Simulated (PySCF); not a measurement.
Someone meant to run HF/STO-3G in PySCF on Cl₆Si₂, charge +1, doublet, at a GFN2-xTB geometry (a state made from the parent by changing its charge; the spin is typed, not shown lowest).

PySCF was given this input:
```python
from pyscf import gto, scf

mol = gto.Mole()
mol.atom = '''
Cl    2.02696093   -0.48399926   -1.61947615
Si    1.35690799   -0.13881697    0.21006704
Cl    1.83887369    1.61731700    0.98405191
Cl    1.42912303   -1.67501252    1.45515268
Si   -1.35690799    0.13881697   -0.21006704
Cl   -1.43058928    1.69093424
Cl   -1.83430018   -1.60806113   -1.00747763
Cl   -2.03006820    0.45882167    1.62290933
'''
mol.basis = 'sto-3g'
mol.charge = 1
mol.spin = 1
mol.verbose = 4
mol.build()

mf = scf.UHF(mol)
mf.kernel()
mf.analyze()
```

The log (banner, timings and long lists left out):

```
Traceback (most recent call last):
  File "input.py", line 18, in <module>
  File "site-packages/pyscf/gto/mole.py", line 2558, in build
  File "site-packages/pyscf/gto/mole.py", line 394, in format_atom
  File "site-packages/pyscf/gto/mole.py", line 394, in <listcomp>
  File "site-packages/pyscf/gto/mole.py", line 372, in str2atm
ValueError: Coordinates error in Cl   -1.43058928    1.69093424
```

**Question.** Why isn't this the intended calculation, and what should change?

**Answer.** The z coordinate of atom 6 was lost. The program stops before any SCF cycle: `ValueError: Coordinates error in Cl   -1.43058928    1.69093424`. Mend: give three coordinates.
```diff
-Cl   -1.43058928    1.69093424
+    Cl   -1.43058928    1.69093424   -1.43516014
```
The mended run converges to -3298.64859 Eh.
